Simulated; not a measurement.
Initial-state core-level shifts of the einsteinium ion Es+ when its valence configuration changes from [Rn] 5f11 7s1. Calculated with a radial shooting solver on a logarithmic mesh with Libxc functionals: scalar-relativistic Kohn-Sham, BLYP, spin-polarised, spherical densities, finite nucleus; open shells are filled with parallel spins first (spin-orbit coupling, left out, can overturn this in heavy ions); Fermi nuclear charge, rms radius 5.85 fm (estimated from 0.836 A^(1/3) + 0.57 fm). Shifts are changes of the shell-averaged eigenvalues in eV (positive: less bound); the change of the density at the nucleus, which sets a Mossbauer isomer shift, is in e/bohr^3, on a base of 1.256e+07.

valence               2p      4f      5d      6p  density at nucleus
5f11 7p1          -1.692  -1.683  -1.698  -1.711                -305
5f12              +5.479  +5.709  +5.502  +3.716                -404
5f10 6d1 7s1      -5.301  -5.605  -5.183  -2.836                +178
5f11 6d1          +0.872  +0.854  +0.898  +0.925                -299
5f10.5 6d0.5 7s1  -2.618  -2.763  -2.574  -1.451                 +86
5f11.5 7s0.5      +2.913  +3.035  +2.911  +1.934                -221
5f10 7s1 7p1      -8.292  -8.562  -8.184  -5.762                +211
5f10 6d2          -4.142  -4.468  -4.008  -1.684                -164
5f10 7s2          -6.734  -7.006  -6.627  -4.259                +540

Timing: 10 timed runs behind this needed 0.35 to 0.37 s of wall time each (median 0.35 s), on one thread (processor not recorded).
